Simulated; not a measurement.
Candidate structures and what became of them. TiBr3, drawn as [Br][Ti]([Br])[Br]. Multiplicity 2 throughout.

Atoms are numbered as in this geometry, which each start damages in one way:

```xyz
4

Ti    -0.2429     0.2334     0.4667
Br    -1.6518    -1.4594    -0.3657
Br     0.0509     1.9091    -1.1615
Br     1.8438    -0.6831     1.0605
```
Charge 0, spin multiplicity 2.

Calculation: PBE0/def2-TZVP, unrestricted as run.

|  | start | first stationary point | final structure | point group | ΔE (kcal/mol) |
|---|---|---|---|---|---|
| A | all coordinates scaled by 1.25 | minimum | same bonds | D3h | 0.0 |
| B | positions of Ti1 and Br2 exchanged | minimum | same bonds | D3h | 0.0 |
| C | bond Ti1-Br2 stretched by 1.4 A | minimum | same bonds | D3h | 0.0 |
| D | all coordinates scaled by 0.88 | minimum | same bonds | D3h | 0.0 |

ΔE is the electronic energy of the final structure above the lowest one found. Bonds are judged by distance (1.2 times the sum of covalent radii, 1.32 for bridging hydrogen, 1.5 where pieces are held stiffly; atoms across a flat four-ring of two O, N, S or halogen bridges, and doubly bridged s-block atoms, are not joined). An optimiser finds the nearest stationary point, so a lower structure may exist.
The multiplicity was held at 2; other spin states were not compared, and one may lie lower.
